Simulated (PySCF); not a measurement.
**Ionisation energy of Hs¹⁰³⁺ by level of theory**

Hs¹⁰³⁺ [He] 2s2 2p1 [2p1/2^1, M_J = 1/2] → Hs¹⁰⁴⁺ [He] 2s2, as a difference of total energies. Calculation: PySCF 2.14, in an uncontracted even-tempered set (15 s from 120 bohr⁻², ratio 2.4; 14 p from 160 bohr⁻², ratio 2.4; 5 d from 500 bohr⁻², ratio 2.6; 4 f from 750 bohr⁻², ratio 2.6); the two-component X2C-1e Hamiltonian. Correlated levels: nothing frozen; the 24 highest virtual spinors dropped. "Screened" scales the spin-orbit matrix elements by Boettger's factors to mimic the two-electron term; Breit and QED terms are absent.

| method | ionisation energy (eV) |
| --- | --- |
| GHF (spin-free) | 40927.7 |
| GMP2 (spin-free) | 40928.3 |
| GHF (screened spin-orbit) | 48166.3 |
| GMP2 (screened spin-orbit) | 48162.6 |

Problem. How much does correlation contribute at GMP2 (screened spin-orbit)?

Solution. 48162.6 − (48166.3) = -3.7 eV, measured against GHF (screened spin-orbit).

For this ion Breit and QED terms and the two-electron picture change, all absent here, outweigh the correlation shift from GHF to GMP2.

The spin-free rows lack the spin-orbit shift.

For comparison: 48100 ± 500 eV (theoretical estimate listed by NIST; NIST Atomic Spectra Database, ionization energies).
